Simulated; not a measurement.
Ionisation ladder of cobalt, from Co VIII to Co XIX. Each ion is in the ground configuration listed by NIST, and IE = E(next ion) - E(this ion). All-electron calculation, non-relativistic Kohn-Sham, BLYP, spin-polarised, spherical densities, point nucleus; open shells are filled with parallel spins first. Program: a radial shooting solver on a logarithmic mesh with Libxc functionals.

species   configuration  E (hartree)  IE, Delta-SCF (eV)  -e(HOMO) (eV)     HOMO  IE, NIST (eV)       kind  error (eV)
Co VIII        [Ar] 3d2  -1367.16457              157.56         143.48    3d up            158  semi-emp.        -0.2
Co IX          [Ar] 3d1  -1361.37421              186.74         171.91    3d up          186.1       exp.        +0.6
Co X               [Ar]  -1354.51152              274.99         260.23       3p          275.4  semi-emp.        -0.4
Co XI      [Ne] 3s2 3p5  -1344.40583              304.80         289.83  3p down          305.3  semi-emp.        -0.5
Co XII     [Ne] 3s2 3p4  -1333.20453              334.90         319.82  3p down          336.1  semi-emp.        -1.2
Co XIII    [Ne] 3s2 3p3  -1320.89722              375.48         359.20    3p up            379  semi-emp.        -3.0
Co XIV     [Ne] 3s2 3p2  -1307.09851              408.27         391.83    3p up            410  semi-emp.        -1.7
Co XV      [Ne] 3s2 3p1  -1292.09479              441.04         424.72    3p up            441  semi-emp.        -0.1
Co XVI         [Ne] 3s2  -1275.88686              507.25         492.27       3s          512.0  semi-emp.        -4.7
Co XVII        [Ne] 3s1  -1257.24581              544.63         528.94    3s up         546.59  semi-emp.        -2.0
Co XVIII           [Ne]  -1237.23095              1398.2         1349.5       2p         1397.2       exp.        +1.0
Co XIX     [He] 2s2 2p5  -1185.84718              1496.2         1447.1  2p down           1505       exp.        -8.3

Reference values: NIST Atomic Spectra Database (exp. = measured, semi-emp. = semi-empirical, theory = theoretical value adopted there). Errors are taken from the NIST values before rounding. The ionisation energy per charge of the ion left behind rises most, in proportion, at Co XVIII ([Ne]), from 32.037 to 77.679 eV. Against the entries that are not theoretical the mean signed error is -0.3 % and the largest -0.9 %. Relativity is left out here; it binds the outer s electron of Co16+ more strongly by about 2.7 eV or 0.49 % (one-electron estimate). Open shells are spherical and high-spin; term and fine-structure splittings are not resolved.

Run times: 13 timed runs behind this took 0.11 to 6.6 s of wall time each (median 0.14 s), on one thread (processor not recorded).
